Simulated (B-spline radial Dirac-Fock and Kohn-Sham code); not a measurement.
Auger decay of the N7 hole in Am

System: neutral americium in the configuration [Rn] 5f7 7s2.

Model: one-electron (LDA, Dirac) transition rates at Dirac-Fock energies. Program: a B-spline atomic structure program. Kinetic energies are configuration averages from the vacuum level; the two-hole energies are estimated from single-hole states.

```csv
transition,kinetic energy (eV),width (meV),share (%)
N7-O1O7,59.10,32.0,6.3
N7-O3O4,74.49,43.1,8.5
N7-O3O5,86.08,104,20.5
N7-O2O7,132.0,30.5,6.0
N7-O4O5,194.1,11.5,2.3
N7-O3O7,199.5,55.4,10.9
N7-O4O7,308.8,47.7,9.4
N7-O5O7,319.4,65.4,12.8
N7-O6O7,431.0,19.2,3.8
N7-O7O7,432.2,19.9,3.9
```

The listed channels hold 84 % of the non-radiative rate. Summed by principal shells, of 0.509 eV in all: NOO 90.7 %, NOP 8.8 %, NOQ 0.3 %.

Values without a named source are computed, but for edge energies of neutral atoms, which are taken from tables.
